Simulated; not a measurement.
All-electron atom: At3+ in [Hg] 6p2.

All-electron calculation, Dirac Kohn-Sham, BLYP, spin-unpolarised, spherical densities, finite nucleus; open shells fill j = l - 1/2 first; Fermi nuclear charge, rms radius 5.5391 fm. Program: a radial shooting solver on a logarithmic mesh with Libxc functionals.

Energy parts (eV):
| part | energy |
|---|---|
| total | -623651.64 |
| kinetic | 735296.11 |
| electron-nucleus | -1583522.05 |
| Hartree | 235890.12 |
| exchange-correlation | -11315.82 |

Orbitals (lengths in bohr, moments of r in powers of bohr; <r^-3> diverges for s and p1/2; r(max) is where P^2 peaks):
orbital  occ.  eigenvalue (eV)       <r^4>  <r^-3>    r(max)  small-component weight
1s1/2       2        -95709.00   2.957e-07       -  0.009301                1.06e-01
2s1/2       2        -17360.11  0.00004169       -   0.05456                2.46e-02
2p1/2       2        -16705.62  0.00002433       -   0.03964                2.48e-02
2p3/2       4        -14105.21  0.00004100   26580   0.04771                2.15e-02
3s1/2       2        -4256.796    0.001496       -    0.1536                8.34e-03
3p1/2       2        -3958.125    0.001286       -    0.1428                8.30e-03
3p3/2       4        -3371.953    0.001886    6371    0.1590                7.36e-03
3d3/2       4        -2882.083    0.001222    1123    0.1231                7.25e-03
3d5/2       6        -2758.795    0.001368   901.7    0.1274                7.00e-03
4s1/2       2        -1024.290     0.03198       -    0.3440                2.92e-03
4p1/2       2        -892.8502     0.03331       -    0.3408                2.83e-03
4p3/2       4        -746.4285     0.04776    1601    0.3733                2.46e-03
4d3/2       4        -532.4887     0.05338   259.0    0.3631                2.26e-03
4d5/2       6        -505.1825     0.05927   202.8    0.3728                2.17e-03
4f5/2       6        -226.3614     0.07883   46.54    0.3253                1.81e-03
4f7/2       8        -219.8646     0.08327   43.95    0.3297                1.78e-03
5s1/2       2        -214.5766      0.6920       -    0.7369                8.37e-04
5p1/2       2        -167.5128      0.8941       -    0.7671                7.48e-04
5p3/2       4        -137.5961       1.326   323.6    0.8416                6.31e-04
5d3/2       4         -70.4765       3.016   38.37    0.9493                4.45e-04
5d5/2       6         -66.5206       3.438   29.44    0.9771                4.20e-04
6s1/2       2         -46.3166       21.54       -     1.683                1.69e-04
6p1/2       2         -34.6911       37.53       -     1.888                1.29e-04
6p3/2       0         -30.5798       55.26   44.26     2.094                1.07e-04

The highest occupied level is 6p1/2 at -34.691 eV. The density falls to 0.001 e/bohr^3 at r = 3.67 bohr. The electron density at the nucleus is 3.505e+06 e/bohr^3.

Time and hardware: the run behind this took 0.13 s on one thread (processor not recorded).
